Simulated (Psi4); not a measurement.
AlI2, doublet, geometry from GFN2-xTB (such geometries of metal compounds can be far from the true shape) (the spin is typed, not shown lowest) (core potentials on I).

The Psi4 input:
```
memory 2 GB

molecule mol {
0 2
Al    0.000000    0.000000    0.000000
I     0.000000    0.000000    2.590067
I    -0.000000   -0.000000   -2.590067
}

set {
  basis def2-svp
  reference uks
}

energy('pbe0')
print_variables()
```

Problem. What does this run give for the nuclear repulsion energy, total energy, <S^2>, dipole moment, number of basis functions?

Solution. 
| Item | Value |
|---|---|
| nuclear repulsion energy | 196.6486 Eh |
| total energy | -837.731281 Ha |
| <S^2> | 0.756 |
| dipole moment | 0.00 D |
| number of basis functions | 70 |

These values belong to the state on which the SCF converged, which isn't shown to be the lowest. The dipole moment vanishes because the input geometry is linear and symmetric. The real AlI2 radical is expected to be bent, with a nonzero dipole moment.
